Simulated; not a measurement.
Consider the formal loss of a carbene: `C[Si](F)(Cl)C#N` → `[CH2]` (triplet) + `N#C[SiH](F)Cl`.

Program: an electronic-structure code. Geometries: PBE0-D4/def2-TZVP. ΔE: electronic, gas phase. CBS: MP2 limit from def2 TZ/QZ plus the TZ coupled-cluster correction, frozen cores. This one scheme is used for every species. DFT in def2-TZVPP. Triplets are unrestricted, without spin–orbit coupling.

CCSD(T)/CBS gives +498.4 kJ/mol.

Problem. Another level gave +474.7 kJ/mol. Which?
A. CCSD/def2-TZVPP
B. B97M-V/def2-TZVPP
C. BHLYP-D4/def2-TZVPP
D. CAM-B3LYP/def2-TZVPP

Solution. A. CCSD/def2-TZVPP 474.7, BHLYP-D4 480.9, CAM-B3LYP 489.7, B97M-V 505.0 kJ/mol.

Largest T1 diagnostic among the species: 0.012.

From r2SCAN to r2SCAN0 (25 % exact exchange), in def2-TZVPP and without D4, ΔE moves by −4.3 kJ/mol. In def2-TZVPP, CCSD(T) changes the Hartree–Fock value by +139.2 kJ/mol (the triples alone add +11.5 kJ/mol) and MP2 changes it by +153.7 kJ/mol.

CCSD(T)/CBS has its own doubt, a few kJ/mol and more with outer-core shells, so smaller differences from it don't rank the levels.

Wall times of runs on species here: PBE0-D4/def2-TZVP vibrational analysis (3 runs), 1.9 s to 1.8 min each. They ran on 2 threads of AMD EPYC 7R13 (where recorded), plus one NVIDIA H100 GPU for one of the runs. Some shared hosts and GPUs; development build.
